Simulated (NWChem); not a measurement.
System: C2H10AlN; SMILES of its parts CNC.[AlH3]

Excerpt of the output:

```
             Northwest Computational Chemistry Package (NWChem) 7.3.0
             --------------------------------------------------------

 CS  symmetry detected

                             Geometry "geometry" -> ""
                             -------------------------

 Output coordinates in angstroms (scale by  1.889725989 to convert to a.u.)

  No.       Tag          Charge          X              Y              Z
 ---- ---------------- ---------- -------------- -------------- --------------
    1 Al                  13.0000    -0.04563615    -1.53876413     0.00000000
    2 H                    1.0000     0.68191990    -1.95786809     1.37285131
    3 H                    1.0000     0.68191990    -1.95786809    -1.37285131
    4 H                    1.0000    -1.65392985    -1.48673599     0.00000000
    5 C                    6.0000    -0.12440870     1.13933504    -1.22101815
    6 N                    7.0000     0.36444440     0.49102779     0.00000000
    7 C                    6.0000    -0.12440870     1.13933504     1.22101815
    8 H                    1.0000     0.14003781     2.20969124    -1.24941778
    9 H                    1.0000    -1.21866621     1.04099210    -1.26246662
   10 H                    1.0000     0.29829232     0.63183416    -2.09843565
   11 H                    1.0000     1.38582571     0.53215579     0.00000000
   12 H                    1.0000     0.14003781     2.20969124     1.24941778
   13 H                    1.0000    -1.21866621     1.04099210     1.26246662
   14 H                    1.0000     0.29829232     0.63183416     2.09843565

 Effective nuclear repulsion energy (a.u.)     176.0516409778

      Symmetry information
      --------------------

 Group name             Cs
 Group number              2
 Group order               2
 No. of unique centers     9

                                 NWChem DFT Module
                                 -----------------

 Summary of "ao basis" -> "ao basis" (spherical)
 ------------------------------------------------------------------------------
       Tag                 Description            Shells   Functions and Types
 ---------------- ------------------------------  ------  ---------------------
 Al                         def2-svp                 8       18   4s3p1d
 H                          def2-svp                 3        5   2s1p
 C                          def2-svp                 6       14   3s2p1d
 N                          def2-svp                 6       14   3s2p1d

      Symmetry analysis of basis
      --------------------------

        a'         65
        a"         45

            General Information
            -------------------
          SCF calculation type: DFT
          Wavefunction type:  closed shell.
          No. of atoms     :    14
          No. of electrons :    42
           Alpha electrons :    21
            Beta electrons :    21
          Charge           :     0
          Spin multiplicity:     1
          Use of symmetry is: on ; symmetry adaption is: on
          Maximum number of iterations: 150
          AO basis - number of functions:   110
                     number of shells:    56
          Convergence on energy requested:  1.00D-06
          Convergence on density requested:  1.00D-05
          Convergence on gradient requested:  5.00D-04

              XC Information
              --------------
                       M06-2X Method XC Functional
                     Hartree-Fock (Exact) Exchange  0.540
                        M06-2X Exchange Functional  1.000
                      M06-2X Correlation Potential  1.000

             Grid Information
             ----------------
          Grid used for XC integration:  medium
          Radial quadrature: Mura-Knowles
          Angular quadrature: Lebedev.
          Tag              B.-S. Rad. Rad. Pts. Rad. Cut. Ang. Pts.
          ---              ---------- --------- --------- ---------
          Al                  1.25       88          11.0       590
          H                   0.35       45          12.0       434
          C                   0.70       49          11.0       434
          N                   0.65       49           8.0       434
          Grid pruning is: on
          Number of quadrature shells:   456
          Spatial weights used:  Erf1

      Superposition of Atomic Density Guess
      -------------------------------------

 Sum of atomic energies:        -376.27800994

      Non-variational initial energy
      ------------------------------

 Total energy =    -378.627603
 1-e energy   =    -865.330445
 2-e energy   =     310.651200
 HOMO         =      -0.347114
 LUMO         =       0.042531

      Symmetry analysis of molecular orbitals - initial
      -------------------------------------------------

  Numbering of irreducible representations:

     1 a'          2 a"

  Orbital symmetries:

     1 a'          2 a'          3 a'          4 a"          5 a'
     6 a'          7 a"          8 a'          9 a'         10 a"
    11 a'         12 a'         13 a'         14 a"         15 a'
    16 a"         17 a'         18 a"         19 a'         20 a"
    21 a'         22 a'         23 a'         24 a'         25 a"
    26 a'         27 a'         28 a"         29 a'         30 a'
    31 a"

   convergence    iter        energy       DeltaE   RMS-Dens  Diis-err
 ---------------- ----- ----------------- --------- --------- ---------
 d= 0,ls=0.0,diis     1   -379.0965511098 -5.55D+02  4.57D-03  2.19D-01
 d= 0,ls=0.0,diis     2   -379.1284829256 -3.19D-02  1.63D-03  3.54D-02
 d= 0,ls=0.0,diis     3   -379.1306064072 -2.12D-03  6.77D-04  1.06D-02
 d= 0,ls=0.0,diis     4   -379.1318803508 -1.27D-03  1.67D-04  4.93D-04
 d= 0,ls=0.0,diis     5   -379.1319331079 -5.28D-05  6.98D-05  3.20D-05
  Resetting Diis
 d= 0,ls=0.0,diis     6   -379.1319371436 -4.04D-06  1.60D-05  1.78D-06
 d= 0,ls=0.0,diis     7   -379.1319373832 -2.40D-07  2.50D-06  2.44D-08

         Total DFT energy =     -379.131937383216
      One electron energy =     -868.862641807237
           Coulomb energy =      353.680533887571
    Exchange-Corr. energy =      -40.001470441381
 Nuclear repulsion energy =      176.051640977832

 Numeric. integr. density =       41.999973203729

                  Occupations of the irreducible representations
                  ----------------------------------------------

                     irrep           alpha         beta
                     --------     --------     --------
                     a'               14.0         14.0
                     a"                7.0          7.0

                       DFT Final Molecular Orbital Analysis
                       ------------------------------------

 Vector   19  Occ=2.000000D+00  E=-3.716196D-01  Symmetry=a'
              MO Center=  3.5D-02, -4.2D-01, -4.8D-15, r^2= 4.0D+00
   Bfn.  Coefficient  Atom+Function         Bfn.  Coefficient  Atom+Function
  ----- ------------  ---------------      ----- ------------  ---------------
    52      0.382450   6 N  py               55     -0.311241   6 N  py
     3     -0.213027   1 Al s                50      0.207000   6 N  s
    29     -0.155009   4 H  s                19     -0.143359   2 H  s
    24     -0.143359   3 H  s                76      0.141392   8 H  s
    96      0.141392  12 H  s                 2     -0.133677   1 Al s

 Vector   20  Occ=2.000000D+00  E=-3.122658D-01  Symmetry=a'
              MO Center= -6.7D-01, -1.6D+00, -4.0D-13, r^2= 2.8D+00
   Bfn.  Coefficient  Atom+Function         Bfn.  Coefficient  Atom+Function
  ----- ------------  ---------------      ----- ------------  ---------------
    29      0.360732   4 H  s                30      0.279458   4 H  s
     8     -0.234966   1 Al px               19     -0.182178   2 H  s
    24     -0.182178   3 H  s                11     -0.171184   1 Al px
     5      0.147208   1 Al px               20     -0.142765   2 H  s
    25     -0.142765   3 H  s                16     -0.053237   1 Al d  0

 Vector   21  Occ=2.000000D+00  E=-3.113221D-01  Symmetry=a"
              MO Center=  5.2D-01, -1.8D+00,  4.0D-13, r^2= 2.8D+00
   Bfn.  Coefficient  Atom+Function         Bfn.  Coefficient  Atom+Function
  ----- ------------  ---------------      ----- ------------  ---------------
    19      0.313376   2 H  s                24     -0.313376   3 H  s
    20      0.247412   2 H  s                25     -0.247412   3 H  s
    10      0.240296   1 Al pz               13      0.171734   1 Al pz
     7     -0.150246   1 Al pz               17     -0.056691   1 Al d  1
    38     -0.041252   5 C  py               66      0.041252   7 C  py

 Vector   22  Occ=0.000000D+00  E= 4.389154D-02  Symmetry=a'
              MO Center=  4.1D-01, -3.7D-01,  1.5D-14, r^2= 6.8D+00
   Bfn.  Coefficient  Atom+Function         Bfn.  Coefficient  Atom+Function
  ----- ------------  ---------------      ----- ------------  ---------------
    50      0.864043   6 N  s                36      0.718484   5 C  s
    64      0.718484   7 C  s                12     -0.696201   1 Al py
    92     -0.588532  11 H  s                77     -0.362317   8 H  s
    97     -0.362317  12 H  s                87     -0.323355  10 H  s
   107     -0.323355  14 H  s                82     -0.265916   9 H  s

 Vector   23  Occ=0.000000D+00  E= 8.986478D-02  Symmetry=a'
              MO Center=  4.6D-02,  2.6D-01, -4.5D-16, r^2= 1.0D+01
   Bfn.  Coefficient  Atom+Function         Bfn.  Coefficient  Atom+Function
  ----- ------------  ---------------      ----- ------------  ---------------
    36      1.083884   5 C  s                64      1.083884   7 C  s
    77     -0.993889   8 H  s                97     -0.993889  12 H  s
    12      0.750515   1 Al py               11      0.520215   1 Al px
    92     -0.514736  11 H  s                30      0.464426   4 H  s
    41      0.393905   5 C  py               69      0.393905   7 C  py

[...]
```

Level: M06-2X/def2-SVP, vertical spin-unrestricted ions. Geometry: optimised at PBE0/def2-SVP. Not confirmed as a minimum by frequencies.

Q: Write an input that gives this output.

A: This is not unique; one that fits is the input that was run:
```
start job
memory heap 200 mb stack 900 mb global 1100 mb
geometry units angstroms noautoz
  Al    -0.000110    -1.541194    -0.026325
  H      1.372745    -1.950961     0.706518
  H     -1.372958    -1.950993     0.706525
  H     -0.000118    -1.509699    -1.635152
  C     -1.220964     1.135676    -0.139894
  N     -0.000184     0.493667     0.357813
  C      1.221072     1.135687    -0.138657
  H     -1.249374     2.209380     0.110613
  H     -1.262003     1.023109    -1.232795
  H     -2.098579     0.633783     0.289048
  H     -0.000677     0.547829     1.378586
  H      1.249461     2.209272     0.112361
  H      1.262930     1.023649    -1.231582
  H      2.098292     0.633452     0.290690
end
basis spherical
  * library def2-svp
end
dft
  xc m06-2x
  iterations 150
  vectors input atomic output neutral.movecs
end
task dft energy
charge 1
dft
  odft
  mult 2
  vectors input atomic output cation.movecs
end
task dft energy
```
